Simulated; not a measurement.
Isolated molecules relaxed with PBE0-D4/def2-TZVP; ΔE leaves out vibrations. CCSD(T)/CBS adds triple-zeta CCSD(T) − MP2 to the extrapolated MP2 energy (def2 sets, frozen cores). DFT in def2-TZVPP. B3LYP here is the variant with VWN-RPA as its local correlation; programs differ in this. One conformer a species, not always the lowest.

Reaction (cleavage of the Si–Si bond): `C[Si@H](N)[Si@@H](N)F` + silanol → `C[SiH](N)O[SiH3]` + `N[SiH2]F`

**Question.** Is it downhill or uphill in electronic energy at CCSD(T)/CBS, and by how much? (Best estimate.)

**Answer.** Computed: Downhill: ΔE = -35.7 kcal/mol.

**Question.** What do these levels give: PBE-D4, B3LYP-D4, ωB97X-V, ωB97M-V, B2PLYP, B3LYP, HF/def2-TZVPP, CCSD(T)/def2-TZVPP, SCS-MP2/def2-QZVPP, HF/CBS(def2), MP2/CBS(def2), CCSD/CBS(def2)? (Best estimate.)

**Answer.** The program gave: PBE-D4 -28.7, B3LYP-D4 -34.9, ωB97X-V -34.6, ωB97M-V -36.1, B2PLYP -36.7, B3LYP -35.6, HF/def2-TZVPP -42.4, CCSD(T)/def2-TZVPP -35.8, SCS-MP2/def2-QZVPP -38.2, HF/CBS(def2) -43.1, MP2/CBS(def2) -37.1, CCSD/CBS(def2) -36.6 kcal/mol.

Largest T1 diagnostic among the species: 0.011.

From PBE to PBE0 (25 % exact exchange), in def2-TZVPP and without D4, ΔE moves by −2.5 kcal/mol. The D4 term adds +0.7 kcal/mol with B3LYP and +0.4 kcal/mol with PBE0; it sums over pairs of atoms, weighted by their polarisabilities, and B3LYP, whose exchange is more repulsive, gets the larger term. In def2-TZVPP, CCSD(T) changes the Hartree–Fock value by +6.6 kcal/mol (the triples alone add +0.9 kcal/mol) and MP2 changes it by +5.1 kcal/mol.

Wall times of runs on species here (6 to 15 atoms): PBE0-D4/def2-TZVPP single point (4 runs), 1 to 2 s each on 2 threads, plus one NVIDIA H100 GPU for 2 of the runs; PBE0-D4/def2-TZVP vibrational analysis (2 runs), 22 to 43 s each on 2 threads. The processor was AMD EPYC 7R13 (where recorded). Some hosts and some GPUs were shared, and the program was a development build.
